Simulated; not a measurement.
Input:

Input:
```yaml
crystal:
  periodic: [false, false, false]
  atoms:
    - {symbol: Fe, position_ang: [-0.02261531, -0.02750129, 0.52378804]}
    - {symbol: O, position_ang: [-0.03871548, 0.02989579, 2.13419047]}
    - {symbol: H, position_ang: [0.37306105, -0.02670985, -1.29652564]}
    - {symbol: H, position_ang: [-0.41290629, 0.01267729, -1.30180865]}
basis:
  gaussian:
    orbitals: def2-TZVP
hamiltonian:
  xc: b3lyp
  dispersion: d3bj
total_charge: 1
magnetization: {spin_polarized: true, initial_magnetization: 3}
relax: {f_tol: 0.002, max_steps: 150}
```

Q: What final total energy does it print?

A: -1339.82262 Eh (B3LYP-D3(BJ)/def2-TZVP). The basis has 88 functions.

The determinant is spin-contaminated: <S^2> is 4.44 against 3.75 for a pure state.
